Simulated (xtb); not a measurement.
Intended: C₂H₆Al (SMILES [CH3][Al][CH3]), doublet, geometry from GFN2-xTB (such geometries of metal compounds can be far from the true shape) (the spin is typed, not shown lowest), GFN2-xTB in xtb.

Input for xtb:
```
$ xtb mol.xyz --gfn 2 --chrg 0 --uhf 1 --json

# file mol.xyz
9

Al    0.66517921   -0.37657094    0.74112273
C     2.19724443    0.56627282   -2.62209315
H     4.20705035    0.06602490   -2.71981306
H     2.07443104    2.59868438   -3.00760932
H     1.27109956   -0.38945583   -4.21039598
C    -3.01289297   -0.10451824    1.71332202
H    -4.21952596   -1.38430428    0.61760891
H    -3.76890283    1.80351102    1.42741850
H    -3.31759069   -0.56956538    3.71082231
```

What the program printed (banner, timings and long lists left out):

```
   ID    Z sym.   atoms
    1   13 Al     1
    2    6 C      2, 6
    3    1 H      3-5, 7-9

           -------------------------------------------------
          |                Calculation Setup                |
           -------------------------------------------------

molecular fragmentation (1/2 indicates fragments):
122222222
# atoms in fragment 1/2:     1     8
 fragment masses (1/2) :       26.98       30.07
CMA distance (Bohr)    :   3.378
constraining FC (au)   :  0.0500

           -------------------------------------------------
          |                 G F N 2 - x T B                 |
           -------------------------------------------------

          ...................................................
          :                      SETUP                      :
          :.................................................:
          :  # basis functions                  24          :
          :  # atomic orbitals                  23          :
          :  # shells                           13          :
          :  # electrons                        17          :
          :  max. iterations                   250          :
          :  Hamiltonian                  GFN2-xTB          :
          :  restarted?                      false          :
          :  GBSA solvation                  false          :
          :  PC potential                    false          :
          :  electronic temp.          300.0000000     K    :
          :  accuracy                    1.0000000          :
          :  -> integral cutoff          0.2500000E+02      :
          :  -> integral neglect         0.1000000E-07      :
          :  -> SCF convergence          0.1000000E-05 Eh   :
          :  -> wf. convergence          0.1000000E-03 e    :
          :  Broyden damping             0.4000000          :
          :  net charge                          0          :
          :  unpaired electrons                  1          :
          ...................................................

 iter      E             dE          RMSdq      gap      omega  full diag
   1     -5.2869508 -0.528695E+01  0.160E+01    1.77       0.0  T
   2     -2.8389430  0.244801E+01  0.200E+01    3.17       1.0  T
   3     -3.3749812 -0.536038E+00  0.233E+01    0.03       1.0  T
   4     -6.3678935 -0.299291E+01  0.143E+01    0.10       1.0  T
   5     -6.5289288 -0.161035E+00  0.118E+01    0.72       1.0  T
[...]
         :: total energy              -7.372422357625 Eh    ::
[...]
     2   6 C        0.000    -0.169    56.960    13.265
     3   1 H        0.000    -0.036     9.374     5.598
     4   1 H        0.000    -0.034     9.282     5.571
     5   1 H        0.000    -0.033     9.242     5.559
     6   6 C        0.000    -0.169    56.960    13.265
     7   1 H        0.000    -0.034     9.282     5.571
     8   1 H        0.000    -0.033     9.242     5.559
     9   1 H        0.000    -0.036     9.374     5.598

 Mol. C6AA /au·bohr⁶  :       2984.284396
 Mol. C8AA /au·bohr⁸  :     126144.628305
 Mol. α(0) /au        :        117.052588

Wiberg/Mayer (AO) data.
largest (>0.10) Wiberg bond orders for each atom

 ---------------------------------------------------------------------------
     #   Z sym  total        # sym  WBO       # sym  WBO       # sym  WBO
 ---------------------------------------------------------------------------
     1  13 Al   0.775 --     6 C    0.229     2 C    0.229
     2   6 C    2.657 --     4 H    0.811     5 H    0.811     3 H    0.806
                             1 Al   0.229
     3   1 H    0.915 --     2 C    0.806
     4   1 H    0.929 --     2 C    0.811
     5   1 H    0.930 --     2 C    0.811
     6   6 C    2.657 --     7 H    0.811     8 H    0.811     9 H    0.806
                             1 Al   0.229
     7   1 H    0.929 --     6 C    0.811
     8   1 H    0.930 --     6 C    0.811
     9   1 H    0.915 --     6 C    0.806
 ---------------------------------------------------------------------------

Topologies differ in total number of bonds
Writing topology from bond orders to xtbtopo.mol

molecular dipole:
                 x           y           z       tot (Debye)
 q only:        1.182      -0.669       1.317
   full:        1.070      -0.606       1.192       4.352
molecular quadrupole (traceless):
                xx          xy          yy          xz          yz          zz
 q only:       -9.545      -3.310      12.007      19.439       1.965      -2.462
  q+dip:       -8.489      -3.000      10.647      17.420       1.692      -2.158
   full:       -9.373      -3.066      11.895      18.671       2.106      -2.522

           -------------------------------------------------
          | TOTAL ENERGY               -7.372422357625 Eh   |
          | GRADIENT NORM               0.140391081008 Eh/α |
          | HOMO-LUMO GAP               0.479349605403 eV   |
           -------------------------------------------------

normal termination of xtb
```

Task: Why isn't this the intended calculation, and what should change?

Result: Coordinates in bohr were typed where the program reads ångström. The run ends without an error, but with the wrong result: -7.37242 Eh against -8.30766 Eh for the correct input (586.9 kcal/mol). Signs: gap 0.48 eV in place of 2.22 eV; gradient norm 0.140 Eh/bohr in place of 0.000 Eh/bohr. Mend: convert the coordinates to ångström or declare the unit.
```diff
-Al    0.66517921   -0.37657094    0.74112273
-C     2.19724443    0.56627282   -2.62209315
-H     4.20705035    0.06602490   -2.71981306
-H     2.07443104    2.59868438   -3.00760932
-H     1.27109956   -0.38945583   -4.21039598
-C    -3.01289297   -0.10451824    1.71332202
-H    -4.21952596   -1.38430428    0.61760891
-H    -3.76890283    1.80351102    1.42741850
-H    -3.31759069   -0.56956538    3.71082231
+Al     0.35199768    -0.19927276     0.39218526
+C      1.16273168     0.29965867    -1.38755194
+H      2.22627517     0.03493887    -1.43926309
+H      1.09774163     1.37516455    -1.59155831
+H      0.67263692    -0.20609115    -2.22804560
+C     -1.59435430    -0.05530867     0.90665097
+H     -2.23287698    -0.73254228     0.32682456
+H     -1.99441749     0.95437693     0.75535734
+H     -1.75559339    -0.30140102     1.96368260
```
